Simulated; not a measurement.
Species: SiH2F, charge 1, singlet. SiH2F+ (SMILES F[SiH2+]).
wB97X-D3(BJ)/def2-SVP geometry:
```
Si
F 1 1.5698
H 1 1.4685 2 115.62
H 1 1.4685 3 128.77 2 179.79
```
Charge +1, spin multiplicity 1.

Hartree-Fock and CCSD correlation energies in hartree. Open shells are spin-unrestricted; no spin-orbit coupling. Correlated methods leave the cores frozen. No relativity.

| basis | X | E(HF) | E(corr, CCSD) |
|---|---|---|---|
| cc-pV(T+d)Z | 3 | -389.32108 | -0.36543 |
| cc-pV(Q+d)Z | 4 | -389.33465 | -0.39322 |
| cc-pV(5+d)Z | 5 | -389.33769 | withheld |

Task: Fit E(corr) = E∞ + A/X³ to X = 3 and 4, predict X = 5, and compare with the run.

Result: A = (-0.36543 - (-0.39322))/(1/27 - 1/64) = 1.2979; E∞ = -0.39322 - A/64 = -0.41350; at X = 5, E∞ + A/125 = -0.40312. The run gave -0.40328, 0.16 mEh below the prediction. The same form on X = 4 and 5 gives E∞ = -0.41383, 0.34 mEh below the first estimate.
